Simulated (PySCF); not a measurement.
Series: strange bonding at carbon and silicon. Gas-phase values, no solvent. Each species was relaxed from one start; no search for lower structures was made at this level. Strings in code marks are SMILES.

The numbers are results of ωB97X-D3(BJ)/def2-SVP // B3LYP-D3(BJ)/def2-SVP in PySCF, not measurements. Oscillator strengths are from TDA, for the lowest singlet root alone; in pentasila[1.1.1]propellane that root is one of a degenerate pair, each with 0.018. def2-SVP has no diffuse functions, so positive LUMO energies (unbound levels) and the S1 strengths of the hydrocarbon cages, whose low excited states are Rydberg-like, hold for this basis only. 

| species | S1 oscillator strength | LUMO (eV) | dipole moment (D) |
|---|---|---|---|
| [1.1.1]propellane `C1C23CC12C3` | 0.311 | ? | 0.00 |
| pentasila[1.1.1]propellane `[SiH2]1[Si]23[SiH2][Si]12[SiH2]3` | 0.018 | -0.88 | 0.00 |
| diboryne with two imidazolylidenes `[B-](#[B-]c1[nH]cc[nH+]1)c1[nH]cc[nH+]1` | 0.000 | 2.10 | ? |
| twistane `C1CC2CC3CCC2CC13` | ? | 3.42 | 0.00 |

Q: Fill in the missing entries.

A: 
- [1.1.1]propellane `C1C23CC12C3`, LUMO (eV): 2.62
- diboryne with two imidazolylidenes `[B-](#[B-]c1[nH]cc[nH+]1)c1[nH]cc[nH+]1`, dipole moment (D): about 0 (0.03 as computed; the two like halves cancel, and the rest comes from a slight bend left by the relaxation)
- twistane `C1CC2CC3CCC2CC13`, S1 oscillator strength: 0.002
